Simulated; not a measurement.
Born–Oppenheimer molecular dynamics of a periodic cell of 35 atoms, H4CO2 (contents 5 H2O + 5 H2CO, density as packed 0.97 g/cm³ with natural masses). It goes on from the last frame of an earlier run, with new velocities.

The calculation used DFT r2SCAN-D3(BJ), scalar-relativistic, plane waves, PAW. Settings: cutoff 500 eV, k mesh 1x1x1, fermi-dirac smearing 0.02 eV, no spin polarisation.

```yaml
ensemble: NVE (velocity Verlet)
time_step: 3 fs
steps_asked: 20
starting_velocities_drawn_for: 1500 K
seed: 355439
```

First frame:

```xyz
35
Lattice="7.4259 0.0000 0.0000 0.0000 7.4259 0.0000 0.0000 0.0000 7.4259" Properties=species:S:1:pos:R:3
O 5.659 4.034 0.599
H 5.089 3.891 -0.114
H 6.570 3.794 0.266
O 0.914 1.829 7.298
H 1.274 2.488 7.844
H 1.107 2.118 6.338
O 3.752 4.537 2.927
H 4.507 4.476 2.329
H 2.970 4.202 2.450
O 4.675 3.600 5.463
H 4.479 2.653 5.206
H 4.251 4.073 4.670
O 0.915 2.354 4.689
H 0.856 3.203 4.290
H 1.725 1.962 4.344
O 8.161 5.013 3.597
C 7.134 5.441 4.131
H 6.575 4.648 4.849
H 6.950 6.568 4.247
O 1.770 4.641 8.318
C 1.531 5.512 7.455
H 1.625 6.558 7.534
H 0.961 5.127 6.557
O 5.774 0.838 2.459
C 6.874 1.382 2.353
H 7.710 0.721 2.286
H 7.068 2.433 2.252
O 3.510 6.617 6.293
C 3.739 6.856 5.112
H 4.401 7.670 5.036
H 3.438 6.363 4.184
O 2.632 1.027 2.845
C 3.297 1.119 1.829
H 3.362 1.980 1.203
H 3.869 0.262 1.691
```

Question: What does the run give?

Answer: The run was cut off at its time limit.

```yaml
steps_done: 12
time_covered: 36 fs
mean_temperature_over_the_second_half: 802238 K
spread_of_the_potential_energy_over_the_second_half: 600.0 meV per atom
mean_potential_energy_of_the_second_half_above_the_start: 1831.2 meV per atom
```

The conserved energy changed by up to 220000 meV per atom, so the integration failed: the time step of 3 fs is too long for the fastest motions that this run met, and the later frames carry no physical meaning.

Question: What happens to the structure?

Answer: Mean squared displacements from the first frame to the last, about the centre of mass: O 5.91 Å², H 1183.53 Å², C 0.25 Å². Another seed would give other details.

Question: How do temperature and energy run in time?

Answer: 
| time (fs) | T (K) | potential energy less start (eV) | conserved less start (meV/atom) |
| --- | --- | --- | --- |
| 0.0 | 1500 | 0.000 | 0.00 |
| 3.0 | 1582 | 5.075 | 155.26 |
| 6.0 | 3221 | 9.038 | 474.28 |
| 9.0 | 20966 | 25.448 | 3171.35 |
| 12.0 | 90539 | 20.473 | 11765.27 |
| 15.0 | 196746 | 56.949 | 26143.50 |
| 18.0 | 535342 | 46.546 | 68362.73 |
| 21.0 | 589856 | 44.939 | 75162.00 |
| 24.0 | 600178 | 48.187 | 76550.87 |
| 27.0 | 603744 | 70.370 | 77632.52 |
| 30.0 | 632123 | 61.315 | 80937.22 |
| 33.0 | 925898 | 109.940 | 119214.93 |
| 36.0 | 1728525 | 67.354 | 218781.54 |

The run took 27 min on 1 thread of Arm Neoverse V1, on a shared host, peak memory 1.3 GiB.
